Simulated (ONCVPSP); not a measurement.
At ONCV: all-electron and pseudo phase curves

* Element: At (Z = 85)
* Generator: ONCVPSP 4.0.1
* Type: optimised norm-conserving Vanderbilt (ONCV)
* Functional: LDA (Perdew-Wang 92)
* Relativity: scalar-relativistic
* Frozen core: [Xe] 4f14
* Valence charge: 17
* Reference configuration: 5d10 6s2 6p5
* Partial waves: 6s: rc 1.70 bohr, ncon 4, nbas 8, qcut 3.1 1/bohr, 2 projectors, debl 3.1 Ha; 6p: rc 1.75 bohr, ncon 4, nbas 8, qcut 3.8 1/bohr, 1 projector; 5d: rc 1.10 bohr, ncon 5, nbas 9, qcut 9.9 1/bohr, local
* Local potential: the d channel
* Core correction: Teter function, fcfact 2.25, rcfact 1.1

The phase is arctan(r·R′/R) of the radial function R(r), unwrapped; energies in Ha, scanned from -3 to 5 Ha. A pole is an energy at which the radial function vanishes at the test radius. The pseudo phase is shifted by a multiple of π to meet the all-electron one at the reference energy, and phase errors are pseudo minus all-electron; the curves can meet again beyond the range given. Levels narrower than the energy grid can be missing from the lists of poles. Where the grid stepped over a known ghost or core level, its pole and its step of π were put in at the level’s energy.

```tsv
channel	radius (bohr)	reference energy (Ha)	poles, all-electron	poles, pseudo	unbroken range about the reference energy with phases within 0.05 rad	phase error 1 Ha above the reference energy (rad)
s	1.72	-0.72	2.67	-0.94, 2.67	above -0.9	+0.000
p	1.77	-0.25	4.10	-1.06, 3.63	-0.7 to 4.3	+0.014
d	1.12	-1.46	3.52	3.32	the whole range	-0.001
```

Note: ghosts flagged at negative energy: s at -25.7 eV, p at -29.6 eV; no localised positive-energy state flagged. A true bound ghost makes a file unfit for plane-wave use.

Phases in the d channel:

```
E (Ha)  all-electron  pseudo
 -2.98        -0.256  -0.264
 -2.76        -0.412  -0.417
 -2.54        -0.555  -0.559
 -2.32        -0.683  -0.685
 -2.10        -0.795  -0.796
 -1.88        -0.891  -0.892
 -1.66        -0.974  -0.974
 -1.44        -1.044  -1.044
 -1.22        -1.105  -1.105
 -1.00        -1.157  -1.157
 -0.78        -1.202  -1.202
 -0.56        -1.242  -1.242
 -0.34        -1.277  -1.278
 -0.12        -1.308  -1.309
  0.10        -1.336  -1.337
  0.32        -1.361  -1.363
  0.54        -1.383  -1.386
  0.76        -1.404  -1.407
  0.98        -1.423  -1.426
  1.20        -1.440  -1.444
  1.42        -1.456  -1.460
  1.64        -1.472  -1.476
  1.86        -1.486  -1.490
  2.08        -1.499  -1.504
  2.30        -1.511  -1.517
  2.52        -1.523  -1.530
  2.74        -1.534  -1.541
  2.96        -1.545  -1.553
  3.18        -1.556  -1.564
  3.40        -1.565  -1.575
  3.62        -1.575  -1.585
  3.84        -1.585  -1.595
  4.06        -1.594  -1.606
  4.28        -1.603  -1.616
  4.50        -1.612  -1.626
  4.72        -1.621  -1.636
  4.94        -1.629  -1.646
```

The ONCVPSP run behind this took 3.2 s of wall time on one thread (processor not recorded).
